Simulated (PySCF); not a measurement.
Predicted spectroscopic data

Level of theory: PBE0/pcSseg-1 with gauge-including orbitals, GFN2-xTB geometry, in PySCF 2.14 (non-relativistic Hamiltonian, no solvent model, one conformer, equivalent nuclei averaged).

Scale: TMS for 1H and 13C (reference shieldings calculated alike). Splittings of carbon signals by F and P are missing where no couplings were computed. Where no couplings were computed, multiplicities follow the n + 1 count of equivalent neighbours, and m marks all less simple cases (inequivalent or close neighbours, rings, F or P nearby). Shifts are as computed. Against solution values, carbons near 30 ppm lie about +3 ppm off and those near 130 ppm about +5 ppm. Of 1211 compounds with measured shifts, 218 miss one by over three times the rms of a fit or turn the order of signals round; such compounds aren't used in these exercises.

**1.** SMILES C=C[Si]1(F)OC(=O)C(=O)O1, C4H3FO4Si. 1H NMR (600 MHz, computed): δ 7.15 (m, 1H), 6.56 (m, 1H), 6.08 (m, 1H). 13C{1H} NMR (computed): δ 156.5, 156.4, 127.1.

**2.** `C1CC1[C@]12C[C@@H]3[C@H](C1)[C@H]23`, C9H12. 1H NMR (600 MHz, computed): δ 2.36 (m, 1H), 2.30 (m, 2H), 1.82 (m, 2H), 1.57 (m, 2H), 0.68 (m, 1H), 0.35 (m, 2H), 0.19 (m, 2H). 13C{1H} NMR (computed): δ 54.0 (C), 41.5 (CH2), 30.4 (CH), 16.8 (CH), 16.6 (CH), 2.9 (CH2).

Cost: of two timed runs behind this (PBE0/pcSseg-1 NMR shielding; inputs of 13 to 21 atoms), the shorter took 41 s of wall time and the longer 76 s, on one thread of Arm Neoverse V1 (where recorded). Some hosts were shared, so the times are rough.
